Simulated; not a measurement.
All-electron atom: neutral livermorium in [Rn] 5f14 6d10 7s2 7p3 6f1 (a chosen configuration; the ground configuration is not known).

All-electron calculation, scalar-relativistic Kohn-Sham, SOGGA, spin-polarised, spherical densities, finite nucleus; open shells are filled with parallel spins first (spin-orbit coupling, left out, can overturn this in heavy ions); Fermi nuclear charge, rms radius 6.12 fm (estimated from 0.836 A^(1/3) + 0.57 fm). Program: a radial shooting solver on a logarithmic mesh with Libxc functionals.

Energy parts (eV):
| part | energy |
|---|---|
| total | -1404994.14 |
| kinetic | 1923424.78 |
| electron-nucleus | -3800870.67 |
| Hartree | 492006.28 |
| exchange-correlation | -19554.53 |

Orbitals (lengths in bohr, moments of r in powers of bohr; <r^-3> diverges for s and p1/2; r(max) is where P^2 peaks):
orbital	occ.	eigenvalue (eV)	<r>	<r^2>	r(max)	<r^-3>
1s up	1	-211935.8	0.009135	0.0001234	0.004749	-
1s down	1	-211935.7	0.009135	0.0001234	0.004749	-
2s up	1	-43955.03	0.03843	0.001785	0.03187	-
2s down	1	-43955.01	0.03843	0.001785	0.03187	-
2p up	3	-32117.78	0.03966	0.001944	0.03033	138300
2p down	3	-32117.76	0.03966	0.001944	0.03033	138300
3s up	1	-11896.75	0.1009	0.01172	0.09306	-
3s down	1	-11896.73	0.1009	0.01172	0.09306	-
3p up	3	-8755.616	0.1118	0.01456	0.1030	36970
3p down	3	-8755.597	0.1118	0.01456	0.1030	36970
3d up	5	-6991.146	0.1037	0.01255	0.08572	3062
3d down	5	-6991.130	0.1037	0.01255	0.08572	3062
4s up	1	-3472.254	0.2151	0.05228	0.2067	-
4s down	1	-3472.231	0.2151	0.05228	0.2067	-
4p up	3	-2457.711	0.2447	0.06802	0.2348	10910
4p down	3	-2457.686	0.2447	0.06802	0.2348	10910
4d up	5	-1787.789	0.2531	0.07355	0.2379	855.8
4d down	5	-1787.763	0.2531	0.07354	0.2379	855.8
4f up	7	-1184.823	0.2393	0.06584	0.1997	200.9
4f down	7	-1184.798	0.2393	0.06584	0.1997	200.9
5s up	1	-944.5675	0.4216	0.1988	0.4099	-
5s down	1	-944.5233	0.4216	0.1988	0.4099	-
5p up	3	-603.3589	0.4928	0.2724	0.4750	3208
5p down	3	-603.3166	0.4928	0.2724	0.4750	3208
5d up	5	-355.7379	0.5530	0.3459	0.5212	225.3
5d down	5	-355.6849	0.5530	0.3459	0.5212	225.4
6s up	1	-197.0164	0.8411	0.7870	0.7997	-
6s down	1	-196.9026	0.8412	0.7871	0.7997	-
5f up	7	-131.7387	0.6401	0.4732	0.5660	40.61
5f down	7	-131.6676	0.6400	0.4731	0.5660	40.62
6p up	3	-100.3733	1.050	1.232	0.9734	709.3
6p down	3	-100.2637	1.049	1.229	0.9736	709.8
6d up	5	-32.4782	1.409	2.259	1.216	33.30
6d down	5	-32.0444	1.393	2.201	1.213	34.02
7s up	1	-27.7927	1.949	4.244	1.742	-
7s down	1	-26.4424	1.917	4.108	1.721	-
7p up	3	-10.9174	2.807	8.865	2.434	77.03
7p down	0	-8.7938	2.810	8.931	2.400	79.60
7d up	0	-1.8941	5.812	40.29	4.379	1.348
6f up	1	-0.4474	16.41	294.7	16.45	0.001593

The highest occupied level is 6f up at -0.447 eV. The configuration is held as typed, so some empty levels lie below it. The spin density at the nucleus is -228.5 e/bohr^3 (1s -7.0, 2s 3.2, 3s 1.7, 4s 0.3, 5s 1.3, 6s 1.6, 7s -229.7). Spin moment in Bohr magnetons: 4. The electron density at the nucleus is 5.906e+07 e/bohr^3 (large components only). Summed over all electrons, <r^2> = 375.5 bohr^2, which gives a Langevin (diamagnetic) susceptibility term of -297 x 10^-6 cm^3/mol. The density falls to 0.001 e/bohr^3 at r = 4.49 bohr.

Cost: the calculation behind this took 0.73 s of wall time on one thread (processor not recorded).
